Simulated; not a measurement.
`[CH3][Zn][PH2]` + `N=CO` → `[CH3][Zn][O]C=N` + PH₃  (cleavage of the Zn–P bond)

Program: an electronic-structure code. Geometries: PBE0-D4/def2-TZVP. ΔE: electronic, gas phase. CCSD(T)/CBS adds triple-zeta CCSD(T) − MP2 to the extrapolated MP2 energy (def2 sets, frozen cores). This one scheme is used for every species. DFT in def2-TZVPP. B3LYP here is the variant with VWN-RPA as its local correlation; programs differ in this. HSE06 is defined as in plane-wave codes. Scalar relativity is left out up to krypton. Each species was taken in one conformer, which may not be the lowest.

```tsv
level	ΔE (kJ/mol)	difference from CCSD(T)/CBS
r2SCAN-D4	6.2	2.8
B3LYP-D4	2.3	-1.1
ωB97X-V	3.0	-0.4
BLYP	1.4	-2.0
r2SCAN	6.5	3.1
PBE0	16.0	12.6
r2SCAN0	10.2	6.8
HSE06	16.1	12.7
HF/def2-SVP	-7.4	-10.8
CCSD(T)/def2-TZVPP	-1.2	-4.6
CCSD(T)/CBS	3.4	0
```

Largest T1 diagnostic among the species: 0.016.

At CCSD(T), def2-SVP lies −16.6 kJ/mol from the extrapolated value and def2-TZVPP −4.6 kJ/mol. Leaving LDA and LC-ωPBE aside and taking each functional with its dispersion term where it has one, the values, not all of them listed here, spread over 15.9 kJ/mol, from CAM-B3LYP-D4 to HSE06-D4.

Wall-clock times of runs on species here (4 to 10 atoms): CCSD(T)/def2-SVP single point (2 runs), 0.2 to 0.55 s each on 2 threads; PBE0-D4/def2-TZVP vibrational analysis (4 runs), 8.5 s to 2.9 min each on 2 to 4 threads. They ran on Arm Neoverse V1 or Arm Neoverse V2 (where recorded). Some hosts were shared with other jobs. The program was a development build.
